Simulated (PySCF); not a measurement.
PySCF input for B(H)2(Cl)(SH2) (BClH4S), SMILES BCl.S (of its parts, which are bonded in the computed structure), neutral, multiplicity 1, IEF-PCM-M06-2X/def2-SVP. The structure is a stationary point at PBE0-D3(BJ)/def2-TZVP.

```python
import numpy as np
from pyscf import gto, scf, dft
from pyscf.solvent import pcm

mol = gto.M(
    atom='''
    B     0.94189428    0.16146002    0.00000000
    H     1.56620443    0.03635153    1.01888574
    H     1.56620444    0.03635153   -1.01888575
    Cl   -0.23646144    1.55518749   -0.00000000
    S    -0.11339588   -1.54738567   -0.00000000
    H    -1.00385085   -1.28000988   -0.97354275
    H    -1.00385084   -1.28000988    0.97354276
    ''',
    basis='def2-SVP',
    charge=0,
    spin=0,
    max_memory=1600,
    verbose=3,
)
mf = dft.RKS(mol, xc='m06-2x').density_fit(auxbasis='def2-universal-jkfit')
mf.grids.level = 4
mf.conv_tol = 1e-9
mf.max_cycle = 100
mf.kernel()
res = {}
for name, eps in {'water': 78.355, '2-propanol': 19.264, 'N,N-dimethylformamide': 37.219}.items():
    s = mf.PCM()
    s.with_solvent.method, s.with_solvent.eps, s.with_solvent.lebedev_order = 'IEF-PCM', eps, 29
    s.kernel(mf.make_rdm1())
    res[name] = (s.e_tot, eps, s.dip_moment(), s.mo_energy, s.converged)
    print(f'{name}: electrostatic solvation free energy {(s.e_tot - mf.e_tot) * 627.509474:.3f} kcal/mol')
```

Output:

```
converged SCF energy = -885.32955987725

WARN: PCM is an experimental feature. It is still in testing.
Features and APIs may be changed in the future.

converged SCF energy = -885.344235258298
Dipole moment(X, Y, Z, Debye): -3.02863, -4.82304,  0.00000
water: electrostatic solvation free energy -9.209 kcal/mol

WARN: PCM is an experimental feature. It is still in testing.
Features and APIs may be changed in the future.

converged SCF energy = -885.343344917285
Dipole moment(X, Y, Z, Debye): -2.97660, -4.77136,  0.00000
2-propanol: electrostatic solvation free energy -8.650 kcal/mol

WARN: PCM is an experimental feature. It is still in testing.
Features and APIs may be changed in the future.

converged SCF energy = -885.343909645499
Dipole moment(X, Y, Z, Debye): -3.00946, -4.80420,  0.00000
N,N-dimethylformamide: electrostatic solvation free energy -9.005 kcal/mol
```

The calculation finished and met its thresholds.

Cost: around 70 core-seconds (rough).
